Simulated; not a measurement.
Reactions of CH6FInOSi (`[F][InH][CH2]O[SiH3]`).

Program: an electronic-structure code. Geometries: PBE0-D4/def2-TZVP. ΔE: electronic, gas phase. CCSD(T)/CBS is the MP2 limit (def2-TZVPP, def2-QZVPP) plus CCSD(T) − MP2 in def2-TZVPP, frozen cores. This one scheme is used for every species, atoms too. For atomizations the MP2-based limit and the directly extrapolated one differ by several kJ/mol either way, and by 10 to 25 for some Ge, Se and Sn compounds, so smaller differences from it don't rank the levels. No spin–orbit coupling; open shells (•) take unrestricted orbitals. Spin–orbit coupling would lower the free atoms: a little for C, F, O, Si; strongly for In. def2 core potentials past Kr. For I, In outer-core shells are correlated without core-valence functions, so the limit isn't a true one: a few kJ/mol of doubt a bond, and 10 to 20 or more in all where bonds break to atoms. Each species was taken in one conformer, which may not be the lowest.

Task: Order these by ΔE at CCSD(T)/CBS, lowest first. (Best estimate.)
A. `[F][InH][CH2]O[SiH3]` + H–F → `F[CH2][InH][F]` + `O[SiH3]`
B. `[F][InH][CH2]O[SiH3]` + `[SiH3]S` → `[SiH3]OCS[SiH3]` + `[F][InH2]`
C. `[F][InH][CH2]O[SiH3]` + HI → `[F][InH][I]` + `CO[SiH3]`
D. `[F][InH][CH2]O[SiH3]` → C• + F• + 6 H• + In• + O• + Si•
E. `[F][InH][CH2]O[SiH3]` + `CNC` → `C[N](C)[InH][F]` + `CO[SiH3]`
F. `[F][InH][CH2]O[SiH3]` + `N#CO` → `N#C[O][InH][F]` + `CO[SiH3]`
G. `[F][InH][CH2]O[SiH3]` + HI → `[F][InH][CH2]I` + `O[SiH3]`

Result: C (-170.2 kJ/mol), F (-88.4 kJ/mol), G (-70.4 kJ/mol), E (-42.0 kJ/mol), A (+14.9 kJ/mol), B (+23.7 kJ/mol), D (+3552.2 kJ/mol).

Largest T1 diagnostic: 0.017, for `N#C[O][InH][F]`.

Wall times of runs on species here (2 to 13 atoms): PBE0-D4/def2-TZVPP single point (15 runs), 0.15 to 5.5 s each; MP2/def2-QZVPP single point (11 runs), 4.3 to 30 s each; PBE0-D4/def2-TZVP relaxation (15 runs), 0.76 s to 2 min each; PBE0-D4/def2-TZVP vibrational analysis (15 runs), 1.2 s to 3.4 min each. They ran on 2 to 4 threads of various AMD EPYC, Arm Neoverse and Intel Xeon processors (where recorded). Some hosts were shared, and the program was a development build.
